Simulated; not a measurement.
All-electron atom: Cf IV in [Rn] 5f9. All-electron calculation, Dirac Kohn-Sham, PBE, spin-unpolarised, spherical densities, finite nucleus; open shells fill j = l - 1/2 first; Fermi nuclear charge, rms radius 5.84 fm (estimated from 0.836 A^(1/3) + 0.57 fm). Program: a radial shooting solver on a logarithmic mesh with Libxc functionals. Some entries of the table are withheld. Estimate them.

orbital,occ.,eigenvalue (eV),<r^2> (bohr^2),r(max) (bohr)
1s1/2,2,-135135.8,0.0002182,0.007213
2s1/2,2,-25887.62,0.003177,0.04398
2p1/2,2,(1),0.002152,(2)
2p3/2,4,(3),0.003309,(4)
3s1/2,2,-6685.965,0.02061,0.1246
3p1/2,2,-6297.343,0.01836,0.1148
3p3/2,4,-5064.068,0.02440,0.1340
3d3/2,4,-4448.853,(5),0.1025
3d5/2,6,-4208.238,(6),0.1075
4s1/2,2,-1785.385,0.09428,0.2764
4p1/2,2,-1605.132,0.09317,0.2716
4p3/2,4,-1273.460,0.1192,0.3081
4d3/2,4,-987.4207,0.1167,0.2949
4d5/2,6,-927.8838,0.1247,0.3050
4f5/2,6,-551.0783,0.1142,0.2556
4f7/2,8,-534.7619,0.1179,0.2600
5s1/2,2,-428.6715,0.3896,0.5649
5p1/2,2,-355.0673,0.4165,(7)
5p3/2,4,-270.7859,0.5333,(8)
5d3/2,4,-162.6627,0.6508,0.6913
5d5/2,6,-150.1075,0.6992,0.7144
6s1/2,2,-83.9339,1.863,1.185
6p1/2,2,-61.8343,2.292,(9)
6p3/2,4,-48.0166,3.119,(10)
5f5/2,6,(11),1.501,0.8583
5f7/2,3,(12),1.593,0.8757

Answer. 
(1) 2p1/2 eigenvalue (eV): -25054.40
(2) 2p1/2 r(max) (bohr): 0.03075
(3) 2p3/2 eigenvalue (eV): -19788.64
(4) 2p3/2 r(max) (bohr): 0.04050
(5) 3d3/2 <r^2> (bohr^2): 0.01816
(6) 3d5/2 <r^2> (bohr^2): 0.01974
(7) 5p1/2 r(max) (bohr): 0.5772
(8) 5p3/2 r(max) (bohr): 0.6504
(9) 6p1/2 r(max) (bohr): 1.282
(10) 6p3/2 r(max) (bohr): 1.484
(11) 5f5/2 eigenvalue (eV): -33.3108
(12) 5f7/2 eigenvalue (eV): -31.5809

Time and hardware: the run behind this took 0.19 s of wall time on one thread (processor not recorded).
